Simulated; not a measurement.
The numbers below are computed, except where a source is named.
The mendelevium ion Md3+, 98 electrons, occupied as [Rn] 5f12 (the NIST ground configuration). Level of theory: Dirac Kohn-Sham, BLYP, spin-unpolarised, spherical densities, finite nucleus; open shells fill j = l - 1/2 first; Fermi nuclear charge, rms radius 5.89 fm (estimated from 0.836 A^(1/3) + 0.57 fm) (a radial shooting solver on a logarithmic mesh with Libxc functionals).

Normalised radial functions P(r) = r R(r) (large component), r in bohr:

r,5d3/2,6s1/2,6p3/2
0.002147,0.0007,0.1339,0.0068
0.002887,0.0013,0.1464,0.0113
0.003882,0.0026,0.1526,0.0186
0.005177,0.0049,0.1477,0.0297
0.00696,0.0097,0.1255,0.0468
0.009358,0.0192,0.0796,0.0713
0.01248,0.0367,0.0090,0.1023
0.01678,0.0701,-0.0844,0.1385
0.02256,0.1290,-0.1766,0.1687
0.03009,0.2210,-0.2230,0.1733
0.04046,0.3533,-0.1727,0.1260
0.05439,0.4974,0.0009,0.0094
0.07255,0.5723,0.2195,-0.1429
0.09754,0.4535,0.3080,-0.2387
0.1311,0.0454,0.0884,-0.1442
0.1749,-0.5050,-0.2979,0.1269
0.2352,-0.8001,-0.4003,0.3307
0.3162,-0.3958,0.0696,0.1475
0.4217,0.5331,0.5795,-0.2984
0.5669,1.2956,0.3688,-0.4727
0.7622,1.2929,-0.4859,-0.0342
1.017,0.7817,-1.0642,0.6102
1.367,0.2931,-0.9574,0.9315
1.838,0.0662,-0.4994,0.7763
2.451,0.0086,-0.1608,0.4246
3.295,0.0005,-0.0277,0.1446
4.43,0.0000,-0.0022,0.0272

5d3/2: eigenvalue -180.80 eV, 2 radial nodes at r = 0.134, 0.361 bohr, <r> = 0.713 bohr, 90 % of the charge inside 1.03 bohr. 6s1/2: eigenvalue -90.840 eV, 5 radial nodes at r = 0.0129, 0.0543, 0.140, 0.306, 0.651 bohr, <r> = 1.22 bohr, 90 % of the charge inside 1.73 bohr. 6p3/2: eigenvalue -49.867 eV, 4 radial nodes at r = 0.0554, 0.155, 0.349, 0.774 bohr, <r> = 1.60 bohr, 90 % of the charge inside 2.32 bohr.

The calculation behind this took 0.18 s on one thread (processor not recorded).
